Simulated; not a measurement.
All-electron atom: Db II in [Rn] 5f14 6d2 7s2 (the NIST ground configuration). Calculated with a radial shooting solver on a logarithmic mesh with Libxc functionals: scalar-relativistic Kohn-Sham, SOGGA, spin-polarised, spherical densities, point nucleus; open shells are filled with parallel spins first (spin-orbit coupling, left out, can overturn this in heavy ions).

Local quantities along the radius. ELF = 1/(1 + alpha^2) is the electron localisation function; alpha = (tau - tau_W)/tau_unif compares the Pauli kinetic energy density with that of the uniform gas (summed over spins). tau is taken from the large components.

| r (bohr) | ELF | alpha |
|---|---|---|
| 0.0007645 | 1.000 | 0.01525 |
| 0.00089 | 1.000 | 0.01685 |
| 0.001044 | 1.000 | 0.01890 |
| 0.001226 | 1.000 | 0.02142 |
| 0.001427 | 0.999 | 0.02440 |
| 0.001674 | 0.999 | 0.02837 |
| 0.001949 | 0.999 | 0.03322 |
| 0.002288 | 0.998 | 0.03995 |
| 0.002684 | 0.998 | 0.04906 |
| 0.003125 | 0.996 | 0.06098 |
| 0.003667 | 0.994 | 0.07871 |
| 0.004269 | 0.989 | 0.1031 |
| 0.00501 | 0.980 | 0.1415 |
| 0.00588 | 0.961 | 0.2008 |
| 0.006845 | 0.923 | 0.2884 |
| 0.008032 | 0.843 | 0.4323 |
| 0.009351 | 0.711 | 0.6380 |
| 0.01097 | 0.535 | 0.9314 |
| 0.01288 | 0.393 | 1.242 |
| 0.01499 | 0.335 | 1.409 |
| 0.01759 | 0.362 | 1.328 |
| 0.02048 | 0.463 | 1.076 |
| 0.02403 | 0.606 | 0.8066 |
| 0.0282 | 0.714 | 0.6335 |
| 0.03283 | 0.752 | 0.5744 |
| 0.03853 | 0.716 | 0.6294 |
| 0.04486 | 0.597 | 0.8208 |
| 0.05264 | 0.427 | 1.158 |
| 0.06177 | 0.348 | 1.369 |
| 0.07191 | 0.418 | 1.180 |
| 0.08439 | 0.584 | 0.8434 |
| 0.09904 | 0.691 | 0.6684 |
| 0.1153 | 0.668 | 0.7042 |
| 0.1353 | 0.498 | 1.003 |
| 0.1575 | 0.340 | 1.394 |
| 0.1848 | 0.391 | 1.249 |
| 0.2169 | 0.597 | 0.8209 |
| 0.2525 | 0.705 | 0.6474 |
| 0.2963 | 0.659 | 0.7200 |
| 0.345 | 0.458 | 1.089 |
| 0.4048 | 0.292 | 1.558 |
| 0.4751 | 0.411 | 1.197 |
| 0.5531 | 0.604 | 0.8101 |
| 0.649 | 0.634 | 0.7591 |
| 0.7556 | 0.562 | 0.8823 |
| 0.8867 | 0.484 | 1.032 |
| 1.041 | 0.470 | 1.061 |
| 1.211 | 0.494 | 1.013 |
| 1.422 | 0.488 | 1.025 |
| 1.655 | 0.419 | 1.179 |
| 1.942 | 0.322 | 1.452 |
| 2.279 | 0.286 | 1.579 |
| 2.653 | 0.338 | 1.399 |
| 3.113 | 0.432 | 1.148 |
| 3.625 | 0.458 | 1.089 |
| 4.253 | 0.364 | 1.322 |
| 4.991 | 0.186 | 2.088 |
| 5.811 | 0.056 | 4.091 |
| 6.819 | 0.009 | 10.78 |
| 7.939 | 0.001 | 35.15 |
| 9.316 | 0.000 | 163.9 |

On this mesh the ELF has minima near r = 0.015, 0.062, 0.16, 0.40, 2.3 bohr, which separate the shells, and maxima near 0.033 (0.75), 0.099 (0.69), 0.25 (0.70), 0.65 (0.63), 1.2 (0.49), 3.6 (0.46).

Timing: the run behind this took 0.42 s of wall time on one thread (processor not recorded).
